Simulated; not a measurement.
Two structures of C₃H₁₁FSi, closed shell, reached by relaxing down either side of one saddle point (PBE0-D4/def2-TZVP). Energies are electronic, without zero-point energy. Computed with an electronic-structure code (basis: def2-TZVPP and def2-QZVPP); correlated methods freeze the cores. Extrapolation: Hartree–Fock as exp(−7.88 √X), correlation as X^−2.97. First:

| atom | x (Å) | y (Å) | z (Å) |
| --- | --- | --- | --- |
| Si1 | -0.4021 | 0.3315 | -0.5993 |
| C2 | -0.4176 | 0.8982 | 1.1956 |
| C3 | -0.2837 | -1.5326 | -0.6836 |
| C4 | 1.0264 | 1.1370 | -1.4997 |
| H5 | -1.6844 | 0.7720 | -1.2235 |
| H6 | -0.1678 | -0.9977 | 2.4624 |
| F7 | -0.0125 | -1.8380 | 2.8155 |
| H8 | -0.5304 | 1.9823 | 1.2707 |
| H9 | -1.2606 | 0.4612 | 1.7430 |
| H10 | 0.5266 | 0.6498 | 1.6946 |
| H11 | -1.1263 | -2.0095 | -0.1770 |
| H12 | -0.2811 | -1.8735 | -1.7219 |
| H13 | 0.6330 | -1.8926 | -0.2089 |
| H14 | 1.9823 | 0.8424 | -1.0577 |
| H15 | 1.0405 | 0.8430 | -2.5522 |
| H16 | 0.9577 | 2.2268 | -1.4581 |

Second:

```tsv
atom	x (Å)	y (Å)	z (Å)
Si1	0.3482	-0.3853	-0.6456
C2	-1.3870	1.5478	2.6360
C3	-0.2073	-2.0427	-1.2711
C4	1.7081	0.3524	-1.6720
H5	-0.8037	0.5511	-0.5546
H6	-0.5479	0.8607	2.5338
F7	0.9026	-0.5777	0.8538
H8	-1.1964	2.4442	2.0459
H9	-2.2964	1.0666	2.2759
H10	-1.5127	1.8230	3.6831
H11	-0.9758	-2.4677	-0.6213
H12	-0.6296	-1.9498	-2.2757
H13	0.6275	-2.7464	-1.3185
H14	2.5699	-0.3176	-1.7251
H15	1.3593	0.5372	-2.6919
H16	2.0410	1.3046	-1.2527
```

(1) Which bonds change from the first to the second?

(2) Give the saddle point's structure and its height above each. (Judge from chemistry; the value comes from the calculation.)

The T1 diagnostic stays at or below 0.012.

Results:

(1) C₃H₁₀Si (C[SiH](C)C) + HF → C₂H₇FSi (C[SiH](C)F) + CH₄; bonds formed: Si1–F7, C2–H6; bonds broken: Si1–C2, H6–F7.

(2) The calculation gives: 161.6 kJ/mol above the first and 306.8 kJ/mol above the second (CCSD(T) at an estimated basis limit (MP2 extrapolated from triple and quadruple zeta, plus CCSD(T) − MP2 in triple zeta)).
```
16
angstrom
Si -0.0854 0.0127 -0.3313
C -0.8367 0.9152 1.4714
C -0.5634 -1.7506 -0.6869
C 1.4377 0.7527 -1.1037
H -1.1997 0.7971 -0.9713
H 0.1850 0.0957 1.4654
F 1.0817 -0.6711 1.1768
H -0.7502 1.9452 1.1306
H -1.8596 0.5594 1.3631
H -0.6086 0.9129 2.5477
H -1.3583 -2.0723 -0.0082
H -0.9532 -1.8259 -1.7054
H 0.2799 -2.4294 -0.5604
H 2.3074 0.1084 -0.9765
H 1.2585 0.9315 -2.1672
H 1.6649 1.7187 -0.6440
```

For scale, one of the runs: CCSD(T)/def2-TZVPP, 320 basis functions, launched by `dft run in.yaml --threads 8 --pin off --events-out ev --progress --plain --max-ram 19148MiB`. Hardware: 8 CPU threads of an Intel Xeon, shared host. Wall time 5.4 min; peak host memory 13 GiB.
